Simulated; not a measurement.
Pd XXXVII, configuration [Ne]. Calculated with a radial shooting solver on a logarithmic mesh with Libxc functionals: scalar-relativistic Kohn-Sham, LDA (Slater exchange, Perdew-Zunger correlation), spin-polarised, spherical densities, point nucleus.

Unscreened Slater integrals over Kohn-Sham orbitals (cm^-1). They are taken over the spin-up orbitals.

integral     value
F0(2p,2p)  1695800
F2(2p,2p)   807080
F0(2p,2s)  1551900
G1(2p,2s)   879810
F0(2p,1s)  2303700
G1(2p,1s)   433420
F0(2s,2s)  1461300
F0(2s,1s)  2054600
G0(2s,1s)   202480
F0(1s,1s)  6495100

Cost: the calculation behind this took 0.1 s of wall time on one thread (processor not recorded).
